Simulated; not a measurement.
A set of 12 reactions (ligand exchange), with CCSD(T)/CBS values in kJ/mol:

| reaction | ΔE |
| --- | --- |
| `F[CH]([SiH3])[ZnH]` + `OC(F)F` → `FC(F)[O][ZnH]` + `FC[SiH3]` | -99.7 |
| `[OH][Ga]([Br])[Br]` + CH₃OH → `C[O][Ga]([OH])[Br]` + HBr | 69.4 |
| `[CH3][Cd][F]` + HBr → `[CH3][Cd][Br]` + H–F | -105.7 |
| `C[Se][Al]([F])[F]` + `CC(C)N` → `CC(C)[NH][Al]([F])[F]` + `C[SeH]` | 24.6 |
| `F[SiH2][SiH2]Cl` + `N=C(N)S` → `N=C(S)N[SiH2]F` + `[SiH3]Cl` | -82.9 |
| `BrB1CC1` + `[OH][AlH2]` → `[AlH2][O]B1CC1` + HBr | -45.0 |
| `[F][Ti]([Cl])([Cl])[Cl]` + H₂S → `[SH][Ti]([Cl])([Cl])[Cl]` + H–F | 57.9 |
| `[NH2][GeH2][CH]=S` + `OBF` → `[NH2][GeH2][O]BF` + `C=S` | -53.6 |
| `C=CC[SiH](F)Cl` + H–F → `C=CC[SiH](F)F` + HCl | -44.2 |
| `COB(N)O[SiH3]` + HBr → `NB(Br)O[SiH3]` + CH₃OH | 30.3 |
| `[SiH3][Si]1(Cl)C=C1` + `N[SiH2]O[SiH3]` → `[SiH3]N[SiH2]O[SiH3]` + `Cl[SiH]1C=C1` | -47.4 |
| `[NH2][Sc]([NH2])[NH2]` + HCl → `[NH2][Sc]([NH2])[Cl]` + NH₃ | -132.2 |

Program: an electronic-structure code. Geometries: PBE0-D4/def2-TZVP. ΔE: electronic, gas phase. CCSD(T)/CBS is the MP2 limit (def2-TZVPP, def2-QZVPP) plus CCSD(T) − MP2 in def2-TZVPP, frozen cores. This one scheme is used for every species. Functionals use def2-TZVPP. B3LYP here is the variant with VWN-RPA as its local correlation; programs differ in this. Elements past krypton have def2 core potentials. For Br, Cd, Ga, Ge, Sc, Se, Ti outer-core shells are correlated without core-valence functions, which leaves a few kJ/mol of doubt a bond. Scalar relativity is left out up to krypton. One conformer a species, not always the lowest.

(1) Give the mean, mean absolute and largest difference (level minus CCSD(T)/CBS, kJ/mol) for: PBE-D4, B3LYP-D4, ωB97X-V, ωB97M-V, PBE, r2SCAN, HF/def2-TZVPP, MP2/def2-TZVPP, SCS-MP2/def2-TZVPP, HF/def2-QZVPP, MP2/def2-QZVPP, SCS-MP2/def2-QZVPP, HF/CBS(def2), CCSD/CBS(def2). (Best estimate.)

The largest T1 diagnostic in the set is 0.026, for `[SH][Ti]([Cl])([Cl])[Cl]` (customary mark 0.02).

CCSD(T)/CBS is a level of theory with its own doubt, and the functionals carry their triple-zeta basis error, so these figures describe this set and don't rank the functionals.

## Answers

(1) The calculation gave: 
```
             level  mean  mean absolute  largest
            PBE-D4   8.6            9.3     22.6
          B3LYP-D4   1.8            5.5     16.1
           ωB97X-V   2.4            6.0     29.3
           ωB97M-V   1.4            4.9     21.9
               PBE   9.4           10.1     24.9
            r2SCAN   3.5            5.8     20.9
     HF/def2-TZVPP  -5.0           16.1     39.6
    MP2/def2-TZVPP  -3.0            4.1    -12.2
SCS-MP2/def2-TZVPP  -3.1            4.0     -9.9
     HF/def2-QZVPP  -5.5           16.7     40.8
    MP2/def2-QZVPP  -2.8            4.3    -16.4
SCS-MP2/def2-QZVPP  -3.0            3.4     -8.9
      HF/CBS(def2)  -5.5           16.8     41.0
    CCSD/CBS(def2)  -0.2            2.5     10.4
```

Wall times of runs on species here (2 to 15 atoms): PBE-D4/def2-TZVPP single point (41 runs), 0.2 to 7 s each on 2 to 4 threads, plus one NVIDIA H100 GPU for 4 of the runs; B3LYP-D4/def2-TZVPP single point (41 runs), 0.25 to 17 s each on 2 to 4 threads, plus one NVIDIA H100 GPU for 4 of the runs; B97M-V/def2-TZVPP single point (33 runs), 0.45 to 21 s each on 2 to 4 threads; MP2/def2-QZVPP single point (28 runs), 5 to 53 s each on 2 to 4 threads, plus one NVIDIA H100 GPU for 5 of the runs; CCSD(T)/def2-QZVPP single point (11 runs), 0.75 to 87 s each on 2 threads, plus one NVIDIA H100 GPU for one of the runs; PBE0-D4/def2-TZVP vibrational analysis (33 runs), 1.2 s to 9.2 min each on 2 to 4 threads, plus one NVIDIA H100 GPU for one of the runs. They ran on various AMD EPYC, Arm Neoverse and Intel Xeon processors (where recorded). Some hosts and some GPUs were shared with other jobs. The program was a development build.
